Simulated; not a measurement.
All-electron atom: Rf V in [Hg] 5f14 6p5 6f1 (not the ground configuration). Method: Dirac Kohn-Sham, PBE, spin-unpolarised, spherical densities, finite nucleus; open shells are shared between the two j in proportion to 2j + 1; Fermi nuclear charge, rms radius 5.95 fm (estimated from 0.836 A^(1/3) + 0.57 fm); computed with a radial shooting solver on a logarithmic mesh with Libxc functionals.

Radial electron density D(r) = 4 pi r^2 rho(r):

```
   r/bohr * D(r) (the largest magnitude, 207, reaches the edge; | marks zero)
 0.002045 |                        *
 0.002816 |                                *
 0.003878 |                                       *
 0.005341 |                                            *
 0.007355 |                                              *
  0.01013 |                                           *
  0.01395 |                                       *
  0.01921 |                                         *
  0.02645 |                                                  *
  0.03643 |                                                      *
  0.05017 |                                               *
  0.06909 |                                             *
  0.09439 |                                                      *
     0.13 |                                             *
    0.179 |                                    *
   0.2465 |                                         *
   0.3395 |                         *
   0.4675 |               *
   0.6438 |              *
   0.8866 |        *
    1.221 |    *
    1.681 | *
    2.316 *
    3.189 *
    4.392 *
    6.048 *
    8.328 *
```

D(r) has 5 maxima, at r = 0.00679, 0.0350, 0.0990, 0.239, 0.549 bohr, and minima at 0.0151, 0.0613, 0.173, 0.487 bohr, inside which lie 2.16, 10.69, 30.41, 63.83 electrons.

Cost: the run behind this needed 0.18 s of wall time on one thread (processor not recorded).
